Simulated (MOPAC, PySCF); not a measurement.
[Cu(CO)(CH3)], neutral singlet in the gas phase. 

Cartesian coordinates (Å):
```xyz
7

Cu     0.0032    -0.0476    -0.0088
O     -1.5392    -2.4922     0.6742
C     -0.9411    -1.5507     0.4087
C      0.9903     1.5482    -0.4407
H      2.0817     1.3583    -0.4649
H      0.8108     2.3491     0.3036
H      0.7026     1.9488    -1.4329
```
Charge 0, multiplicity 1.

All levels are single points at this geometry (TPSS-D3(BJ)/def2-SVP); Pople sets use spherical d functions. Orbital energies aren't observables, and empty levels follow the basis.

| level | HOMO (eV) | LUMO (eV) | gap (eV) | dipole (D) | vertical IE, Delta-SCF (eV) |
|---|---|---|---|---|---|
| PBE-D3(BJ)/def2-TZVP in PySCF | -5.66 | -3.18 | 2.48 | 2.23 | – |
| TPSSh-D3(BJ)/def2-TZVP in PySCF | -6.03 | -2.68 | 3.35 | 2.53 | – |
| B3LYP/6-311+G** (LANL2DZ on Cu) in PySCF | -6.37 | -2.70 | 3.67 | 3.11 | – |
| B3LYP/6-31G* (LANL2DZ on Cu) in PySCF | -6.16 | -2.46 | 3.71 | 3.02 | 8.64 |
| B3LYP/LANL2DZ in PySCF | -6.25 | -2.76 | 3.49 | 2.76 | – |
| BP86/6-31G* (LANL2DZ on Cu) in PySCF | -5.50 | -3.20 | 2.29 | 2.57 | – |
| M06-2X/6-31G* (LANL2DZ on Cu) in PySCF | -7.12 | -1.29 | 5.83 | 3.78 | – |
| PBE/6-31G* (LANL2DZ on Cu) in PySCF | -5.38 | -3.10 | 2.27 | 2.56 | 8.70 |
| SVWN5/6-31G* (LANL2DZ on Cu) in PySCF | -5.64 | -3.35 | 2.29 | 2.43 | 9.05 |
| HF/3-21G in PySCF | -8.29 | 0.02 | 8.31 | 3.47 | – |
| HF/6-31G* (LANL2DZ on Cu) in PySCF | -8.52 | 0.99 | 9.51 | 4.30 | 7.69 |
| PM6 in MOPAC | -8.35 | 0.32 | 8.67 | 2.69 | – |
| PM7 in MOPAC | -8.78 | -0.37 | 8.40 | 5.67 | – |
